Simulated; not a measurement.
A nudged elastic band was laid between two geometries of CH$_{4}$BNO (8 atoms, charge 0, multiplicity 1).

The calculation used RKS B3LYP-D4/6-31G*.

- movable images: 7
- climbing image: yes
- spring: 5.0 eV/Å²
- optimiser: quadratic models (default)
- start path: IDPP
- force threshold: 0.03 eV/Å
- iteration limit: 53
- end points: relaxed

Image 0:

```xyz
8
Properties=species:S:1:pos:R:3
N -0.878 1.213 -0.284
B -0.092 0.071 -0.190
C 0.769 -0.979 0.484
O 0.381 -0.918 -0.983
H -1.290 1.521 -1.154
H -1.085 1.802 0.508
H 0.353 -1.853 0.986
H 1.842 -0.857 0.634
```

Image 8:

```xyz
8
Properties=species:S:1:pos:R:3
N -0.878 1.213 -0.283
B -0.092 0.071 -0.191
C 0.769 -0.979 0.484
O 0.381 -0.918 -0.984
H -1.085 1.802 0.508
H -1.290 1.522 -1.153
H 0.353 -1.854 0.985
H 1.842 -0.858 0.633
```

Question: What changes between the two ends?

Answer: No bond is made or broken. The dihedral H6–N1–B2–O4 goes from -180 to 0°. The two ends are copies of one structure, up to a mirror image or an exchange of like atoms.

Question: Give the energies along the band, and the barrier.

Answer: The run converged. The highest image is number 4 of 0 to 8, 0.70 eV above the ends, which have the same energy within 2 meV. A vibrational analysis at the climbing image gives one clearly imaginary mode, 441i cm⁻¹: a first-order saddle point.

```tsv
image	path coordinate (Å)	energy (eV)	dihedral H6–N1–B2–O4 (°)
0	0.00	0.00	-180
1	0.42	0.10	-173
2	0.84	0.35	-161
3	1.26	0.60	-143
4	1.68	0.70	-121
5	2.11	0.60	-94
6	2.53	0.35	-62
7	2.95	0.10	-28
8	3.37	0.00	0
```

Question: What is the geometry of the highest image?

Answer: 
```xyz
8
Properties=species:S:1:pos:R:3
N -0.799 1.326 -0.502
B 0.001 0.140 -0.293
C 0.615 -1.051 0.450
O 0.822 -0.623 -1.013
H -1.785 1.148 -0.316
H -0.528 2.075 0.134
H 0.133 -2.027 0.518
H 1.541 -0.987 1.021
```

Question: What are the harmonic wavenumbers there?

Answer: 441i, 346, 379, 654, 702, 808, 838, 1011, 1037, 1087, 1216, 1490, 1621, 1656, 3108, 3182, 3484, 3555 cm⁻¹.

Time of the run: 5.4 min on 1 thread of Intel(R) Xeon(R) Processor @ 2.70GHz (shared host), peak memory 0.14 GiB.
